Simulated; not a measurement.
Two members of one family (Series SiH2X2), computed with an electronic-structure code in the gas phase. Binding counts from free atoms in the multiplicity of their measured ground term, without zero-point energy. A dash marks a value that wasn't run or was left out as unsound. The structures are stationary points that may keep the symmetry of their start.

First: Si(GeH3)2H2 (singlet, charge 0, PBE0-D4/def2-SVP geometry).

Cartesian coordinates in Å:
```
Si 0.1992 -0.2915 0.9233
Ge 1.2669 1.5377 -0.1719
H 1.7788 1.1021 -1.5582
H 2.4620 2.0550 0.6496
H 0.2682 2.6943 -0.3661
Ge -1.4119 -1.3260 -0.4951
H -0.7147 -1.9282 -1.7301
H -2.4447 -0.2902 -0.9777
H -2.1586 -2.4531 0.2426
H -0.4730 0.2033 2.1655
H 1.2280 -1.3034 1.3181
```

```
              level  HOMO (eV)  LUMO (eV)  gap (eV)  vertical IE (eV)  binding per atom (eV)
    PBE-D4/def2-SVP      -6.90      -0.75      6.15                 –                   2.70
   PBE-D4/def2-TZVP      -6.90      -0.93      5.97              9.56                   2.70
r2SCAN-D4/def2-TZVP      -7.17      -0.69      6.47              9.67                   2.76
  PBE0-D4/def2-TZVP      -7.94      -0.13      7.81              9.75                   2.71
  ωB97M-V/def2-TZVP      -9.92       1.57     11.49                 –                   2.73
```

Second: Si(OMe)2H2 (singlet, charge 0, PBE0-D4/def2-SVP geometry).

```tsv
atom	x (Å)	y (Å)	z (Å)
Si1	0.144	0.658	0.980
O2	0.091	1.291	-0.550
C3	-1.046	1.291	-1.370
H4	-1.943	1.661	-0.840
H5	-1.273	0.280	-1.756
H6	-0.864	1.953	-2.231
O7	-0.025	-0.992	0.997
C8	0.914	-1.891	0.474
H9	1.940	-1.670	0.820
H10	0.919	-1.883	-0.631
H11	0.655	-2.909	0.807
H12	-0.995	1.162	1.794
H13	1.480	1.049	1.506
```

Task: Estimate the same table for the second.

Result: 
| level | HOMO (eV) | LUMO (eV) | gap (eV) | vertical IE (eV) | binding per atom (eV) |
| --- | --- | --- | --- | --- | --- |
| PBE-D4/def2-SVP | -6.43 | 0.59 | 7.01 | – | 3.94 |
| PBE-D4/def2-TZVP | -6.62 | 0.04 | 6.66 | 9.69 | 3.94 |
| r2SCAN-D4/def2-TZVP | -6.95 | 0.53 | 7.48 | – | 3.89 |
| PBE0-D4/def2-TZVP | -8.19 | 0.90 | 9.09 | 10.20 | 3.87 |
| ωB97M-V/def2-TZVP | -10.61 | 2.45 | 13.06 | – | 3.90 |

Wall times with 11 to 13 atoms in the input: PBE-D4/def2-SVP single point (2 runs), 1.6 to 3.2 s each; PBE-D4/def2-TZVP single point (6 runs), 3.2 to 25 s each; r2SCAN-D4/def2-TZVP single point (5 runs), 6 to 35 s each; PBE0-D4/def2-TZVP single point (6 runs), 3.8 to 37 s each; wB97M-V/def2-TZVP single point (2 runs), 14 to 19 s each; PBE0-D4/def2-SVP relaxation (2 runs), 10 s to 4.7 min each. They ran on 2 to 4 threads of Arm Neoverse V2 or Intel Xeon at 2.5 GHz. Each time covers all that its run computed. The hosts were shared, so the times are rough. The program was a development build.
